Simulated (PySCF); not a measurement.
Stepwise substitution at one centre (Ga OCH3-C2H5). Gas-phase values, no solvent. One relaxed conformer stands for each flexible species; it need not be the lowest. Strings in code marks are SMILES.

The numbers are results of PBE-D3(BJ)/def2-TZVP // PBE0-D3(BJ)/def2-SVP (PySCF), not measurements. All candidates: neutral, multiplicity 1. Excitations are Tamm–Dancoff values on a coarser integration grid. The basis has no diffuse functions, so Rydberg states are missing or too high.

```yaml
HOMO: -5.67 eV
S1 excitation (TDA): 4.69 eV
LUMO: -1.07 eV
```

Say which member has these values.
(A) `C[CH2][Ga]([O]C)[O]C`
(B) `C[CH2][Ga]([CH2]C)[CH2]C`
(C) `C[O][Ga]([O]C)[O]C`
(D) `C[CH2][Ga]([CH2]C)[O]C`

D, `C[CH2][Ga]([CH2]C)[O]C`. The others give `C[CH2][Ga]([O]C)[O]C`: -5.85 eV, 4.99 eV, -0.93 eV; `C[CH2][Ga]([CH2]C)[CH2]C`: -5.65 eV, 4.40 eV, -1.34 eV; `C[O][Ga]([O]C)[O]C`: -6.24 eV, 4.67 eV, -1.67 eV
